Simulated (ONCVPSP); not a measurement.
## Logarithmic derivatives: Ru, ONCV

Ru (Z = 44), optimised norm-conserving Vanderbilt (ONCV), made with ONCVPSP 4.0.1 (PBE, scalar-relativistic). Core [Ar] 3d10, reference 4s2 4p6 4d7 5p1. Waves: 4s: rc 1.50 bohr, ncon 4, nbas 7, qcut 9.7 1/bohr, 1 projector; 4p+5p: rc 1.50 bohr, ncon 4, nbas 8, qcut 10.1 1/bohr, 2 projectors; 4d: rc 1.55 bohr, ncon 4, nbas 7, qcut 5.6 1/bohr, 2 projectors, debl 2.3 Ha. Local part: polynomial inside 1.40 bohr (lpopt 4, dvloc0 2 Ha). Core correction: none.

The phase is arctan(r·R′/R) of the radial function R(r), unwrapped; energies in Ha, scanned from -4 to 5 Ha. A pole is an energy at which the radial function vanishes at the test radius. The pseudo phase is shifted by a multiple of π to meet the all-electron one at the reference energy, and phase errors are pseudo minus all-electron; the curves can meet again beyond the range given. Levels narrower than the energy grid can be missing from the lists of poles.

Question: For each channel, where are the poles, and over which energies does the pseudopotential scatter like the atom?

Answer:

| channel | radius (bohr) | reference energy (Ha) | poles, all-electron | poles, pseudo | unbroken range about the reference energy with phases within 0.05 rad | phase error 1 Ha above the reference energy (rad) |
| --- | --- | --- | --- | --- | --- | --- |
| s | 1.52 | -2.87 | -2.05 | -2.23, -0.73 | -3.4 to -2.2 | -0.171 |
| p | 1.52 | -0.06 | -0.64 | -0.64 | the whole range | -0.000 |
| d | 1.57 | -0.25 | 1.38 | 1.38 | the whole range | -0.000 |

Note: ghosts flagged at negative energy: s at -39.3 eV; no localised positive-energy state flagged. A true bound ghost makes a file unfit for plane-wave use.

Phases in the p channel:

```tsv
E (Ha)	all-electron	pseudo
-3.98	1.038	1.038
-3.50	0.865	0.865
-3.02	0.478	0.478
-2.54	-0.348	-0.348
-2.06	-1.037	-1.037
-1.58	-1.334	-1.334
-1.10	-1.481	-1.481
-0.62	-1.573	-1.573
-0.14	-1.642	-1.642
0.34	-1.702	-1.702
0.82	-1.761	-1.761
1.30	-1.828	-1.828
1.78	-1.912	-1.912
2.26	-2.033	-2.034
2.74	-2.231	-2.232
3.22	-2.595	-2.598
3.70	-3.205	-3.212
4.18	-3.787	-3.793
4.66	-4.118	-4.123
```

Timing: the ONCVPSP run behind this took 6.2 s of wall time on one thread (processor not recorded).
